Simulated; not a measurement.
Consider the redistribution: `[SiH3][GeH2][SH]` + `N=[CH][AlH][OH]` → `N=[CH][GeH2][SH]` + `[OH][AlH][SiH3]`.

Calculated with an electronic-structure code (gas phase, PBE0-D4/def2-TZVP geometries, no zero-point term in ΔE). CCSD(T)/CBS adds triple-zeta CCSD(T) − MP2 to the extrapolated MP2 energy (def2 sets, frozen cores). For Ge outer-core shells are correlated without core-valence functions, which leaves a few kJ/mol of doubt a bond. Scalar relativity is left out up to krypton. Each species was taken in one conformer, which may not be the lowest.

`[SiH3][GeH2][SH]`:

Cartesian coordinates in Å:
```
Si 1.426 -0.012 0.713
Ge -0.752 -0.389 -0.167
S -1.249 1.420 -1.376
H 2.390 0.176 -0.401
H 1.835 -1.187 1.526
H 1.416 1.201 1.571
H -1.801 -0.560 0.948
H -0.799 -1.635 -1.071
H -2.467 0.987 -1.742
```

`N=[CH][AlH][OH]`:

Cartesian coordinates in Å:
```
N -1.276 1.346 -0.606
C -0.626 1.063 0.455
Al 0.593 -0.486 0.541
O 0.600 -1.295 -0.949
H -1.070 0.676 -1.352
H -0.804 1.747 1.297
H 1.470 -0.975 1.766
H 1.113 -2.074 -1.152
```

`N=[CH][GeH2][SH]`:

Cartesian coordinates in Å:
```
N -0.424 -1.901 -0.236
C -0.420 -0.715 -0.676
Ge -0.325 0.768 0.609
S 1.495 1.973 0.164
H -0.457 -2.586 -0.995
H -0.440 -0.467 -1.747
H -1.483 1.755 0.400
H -0.292 0.200 2.032
H 2.346 0.974 0.450
```

`[OH][AlH][SiH3]`:

Z-matrix (Å, degrees):
```
Si
Al 1 2.447
H 1 1.492 2 110.4
H 1 1.488 2 112.9 3 -120.8
H 1 1.492 2 110.7 3 118.0
O 2 1.698 1 116.2 3 114.7
H 2 1.590 1 124.9 3 -65.0
H 6 0.956 2 123.1 1 -179.6
```

```json
{"species": "`[SiH3][GeH2][SH]`", "MP2/def2-TZVPP energy (Eh)": "-2765.93936"}
{"species": "`N=[CH][AlH][OH]`", "MP2/def2-TZVPP energy (Eh)": "-412.21214"}
{"species": "`N=[CH][GeH2][SH]`", "MP2/def2-TZVPP energy (Eh)": "-2568.96865"}
{"species": "`[OH][AlH][SiH3]`", "MP2/def2-TZVPP energy (Eh)": "-609.17486"}
```

Question: Work out ΔE.

Answer: ΔE = (-2568.96865) + (-609.17486) − (-2765.93936) − (-412.21214) = 0.00799 Eh = +5.0 kcal/mol. CCSD(T)/CBS gives +5.0 kcal/mol.

Largest T1 diagnostic among the species: 0.014.

Wall times of runs on species here (8 to 9 atoms): PBE0-D4/def2-TZVPP single point (4 runs), 2.1 to 4.4 s each on 2 to 4 threads; PBE0-D4/def2-TZVP relaxation (4 runs), 18 to 30 s each on 2 to 4 threads; CCSD(T)/def2-TZVPP single point (4 runs), 29 s to 1.9 min each on 2 to 4 threads; PBE0-D4/def2-TZVP vibrational analysis (3 runs), 72 s to 2.8 min each on 2 threads. They ran on various Arm Neoverse and Intel Xeon processors. The hosts were shared with other jobs. The program was a development build.
